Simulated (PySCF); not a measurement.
## Finite-field polarisability of F²⁺ (fluorine, charge +2)

[He] 2s2 2p3, high-spin 4S determinant. All numbers are calculated (PySCF 2.14, scalar relativity by spin-free X2C-1e, in dyall-acv3z (15s9p4d2f, 76 functions)). Frozen: 1s2. Energy changes in a uniform field (μhartree):

| axis | F (au) | HF | MP2 | CCSD | CCSD(T) |
| --- | --- | --- | --- | --- | --- |
| x | 0.013 | -107.163 | -102.680 | -102.692 | -102.694 |
| x | 0.026 | -428.645 | -410.730 | -410.777 | -410.784 |

**Question.** Derive α along x at CCSD(T) from the two fields.

**Answer.** With ΔE = −αF²/2 − γF⁴/24, α = −(16 ΔE(F) − ΔE(2F))/(6F²) = 1.215 bohr³.

**Question.** And the mean polarisability at each level?

**Answer.** HF 1.268, MP2 1.215, CCSD 1.215, CCSD(T) 1.215 bohr³.
